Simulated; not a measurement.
`CO[SiH2]CCl` + H–F → `CO[SiH3]` + `FCCl` at 298.15 K and 1 bar (formal exchange of groups at the Si–C bond).

Isolated molecules relaxed with PBE0-D4/def2-TZVP; ΔE leaves out vibrations. CBS: MP2 limit from def2 TZ/QZ plus the TZ coupled-cluster correction, frozen cores. This one scheme is used for every species. Each species was taken in one conformer, which may not be the lowest.

```tsv
species	CCSD(T)/CBS energy (Eh)	H − E (kJ/mol)	S (J/(mol·K))
`CO[SiH2]CCl`	-904.37933	254.2	366.0
H–F	-100.39570	33.5	173.6
`CO[SiH3]`	-405.93001	192.4	298.5
`FCCl`	-598.81139	93.0	264.2
```

H − E and S are ideal-gas, rigid-rotor, harmonic terms from PBE0-D4/def2-TZVP, for one conformer and one mirror image of each species. 1 Eh = 2625.50 kJ/mol, R = 8.31446 J/(mol·K).

Question: By hand: ΔE, ΔH, ΔS and ΔG.

Answer: ΔE = (-405.93001) + (-598.81139) − (-904.37933) − (-100.39570) = 0.03363 Eh = 88.3 kJ/mol. Δ(H − E) = 192.4 + 93.0 − 254.2 − 33.5 = -2.3, so ΔH = 86.0 kJ/mol. ΔS = 298.5 + 264.2 − 366.0 − 173.6 = 23.1 J/(mol·K). ΔG = 86.0 − 298.15 × (23.1)/1000 = 79.1 kJ/mol.

Question: By hand: the equilibrium constant, and the temperature at which ΔG would vanish if ΔH and ΔS stayed fixed.

Answer: log₁₀ K = −ΔG/(RT ln 10) = -13.9. ΔG = 0 at ΔH/ΔS = 3723 K, far beyond where these terms or the molecules hold.

ΔH outweighs TΔS. A doubt of 5 kJ/mol in ΔE shifts log₁₀ K by 0.9 here. Other conformers and mirror images would add mixing entropy, several J/(mol·K) or more a flexible species. These are equilibria of isolated gas molecules and say nothing of rates. Largest T1 diagnostic: 0.011 (customary marks: 0.02 for closed shells, 0.045 for open ones).

Wall-clock times of runs on species here (2 to 12 atoms): PBE0-D4/def2-TZVP relaxation (3 runs), 0.76 to 41 s each; PBE0-D4/def2-TZVP vibrational analysis (4 runs), 1.2 s to 2.7 min each. They ran on 2 to 4 threads of Arm Neoverse V2 (where recorded). Some hosts were shared, and the program was a development build.
